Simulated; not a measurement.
Results of a calculation; reference values are marked as such.
Species: the lawrencium ion Lr2+. Configuration: [Rn] 5f14 7s1. Code: a radial shooting solver on a logarithmic mesh with Libxc functionals. Model: scalar-relativistic Kohn-Sham, PBE, spin-unpolarised, spherical densities, finite nucleus; Fermi nuclear charge, rms radius 5.95 fm (estimated from 0.836 A^(1/3) + 0.57 fm).

Unscreened Slater integrals over Kohn-Sham orbitals (hartree). Empty in this configuration: 6d.

integral,value
"F0(7s,7s)",0.30101
"F0(7s,5f)",0.38073
"G3(7s,5f)",0.020414
"F0(7s,6p)",0.36467
"G1(7s,6p)",0.042934
"F0(7s,6s)",0.37494
"G0(7s,6s)",0.015574
"F0(7s,6d)",0.32746
"G2(7s,6d)",0.13350
"F0(5f,5f)",0.92530
"F2(5f,5f)",0.45795
"F4(5f,5f)",0.29927
"F6(5f,5f)",0.21995
"F0(5f,6p)",0.69460
"F2(5f,6p)",0.29254
"G2(5f,6p)",0.17789
"G4(5f,6p)",0.13270
"F0(5f,6s)",0.82261
"G3(5f,6s)",0.24451
"F0(5f,6d)",0.47234
"F2(5f,6d)",0.13442
"F4(5f,6d)",0.067052
"G1(5f,6d)",0.065168
"G3(5f,6d)",0.050089
"G5(5f,6d)",0.038029
"F0(6p,6p)",0.60274
"F2(6p,6p)",0.32919
"F0(6p,6s)",0.66646
"G1(6p,6s)",0.39936
"F0(6p,6d)",0.44541
"F2(6p,6d)",0.20276
"G1(6p,6d)",0.21647
"G3(6p,6d)",0.13471
"F0(6s,6s)",0.76698
"F0(6s,6d)",0.46502
"G2(6s,6d)",0.094412
"F0(6d,6d)",0.37390
"F2(6d,6d)",0.19590
"F4(6d,6d)",0.12900

Time and hardware: the calculation behind this took 0.31 s (wall time) on one thread (processor not recorded).
